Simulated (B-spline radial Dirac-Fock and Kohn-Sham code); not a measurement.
Magnetic form factor of the 5d shell of Db³⁵⁺

System: the Db³⁵⁺ ion, configuration 1s2 2s2 2p6 3s2 3p6 3d10 4s2 4p6 4d10 4f14 5s2 5p6 5d2 (predicted ground configuration).

Input of the calculation (task.json; shells as n, l, electrons):

```json
{"items": [{
  "Z": 105,
  "q": 35,
  "cfg": [[1, 0, 2], [2, 0, 2], [2, 1, 6], [3, 0, 2], [3, 1, 6], [3, 2, 10], [4, 0, 2], [4, 1, 6], [4, 2, 10], [4, 3, 14], [5, 0, 2], [5, 1, 6], [5, 2, 2]],
  "A": 268,
  "rrms": 5.9599,
  "do": ["scatter"],
  "s": [0.0, 0.03, 0.04, 0.06, 0.07, 0.09, 0.12, 0.15, 0.19, 0.24, 0.3, 0.39, 0.49, 0.63, 0.8, 1.02, 1.3, 1.66, 2.12, 2.7, 3.44, 4.38, 5.58],
  "pz": [0, 0.1, 0.14, 0.2, 0.28, 0.4, 0.56, 0.79, 1.1, 1.6, 2.2, 3.1, 4.4, 6.3, 8.9, 13.0, 18.0, 25.0, 35.0, 50.0, 70.0],
  "hv_scatter": [8047.8, 10000, 17479.3, 20000, 50000, 100000, 200000, 1000000]
}]}
```

Command: `python xray_run.py task.json out`

Calculated with a radial atomic solver, using Dirac-Fock densities. ⟨j_K⟩ is the integral of the 5d radial density with the spherical Bessel function j_K(4πsr), s = sin θ/λ.

```csv
s (Å⁻¹),⟨j0⟩,⟨j2⟩,⟨j4⟩
0,1.0000,0.0000,0.0000
0.03,0.9975,0.0010,0.0000
0.04,0.9955,0.0018,0.0000
0.06,0.9899,0.0040,0.0000
0.07,0.9863,0.0055,0.0000
0.09,0.9775,0.0090,0.0000
0.12,0.9603,0.0158,0.0001
0.15,0.9385,0.0243,0.0002
0.19,0.9028,0.0382,0.0005
0.24,0.8488,0.0588,0.0013
0.3,0.7723,0.0870,0.0030
0.39,0.6412,0.1325,0.0078
0.49,0.4863,0.1805,0.0174
0.63,0.2825,0.2289,0.0388
0.8,0.0964,0.2430,0.0736
1.02,-0.0167,0.1928,0.1168
1.3,-0.0107,0.0841,0.1359
```

Radial moments of the shell: ⟨r²⟩ = 0.3808, ⟨r⁴⟩ = 0.2001, ⟨r⁶⟩ = 0.1321 in powers of bohr.
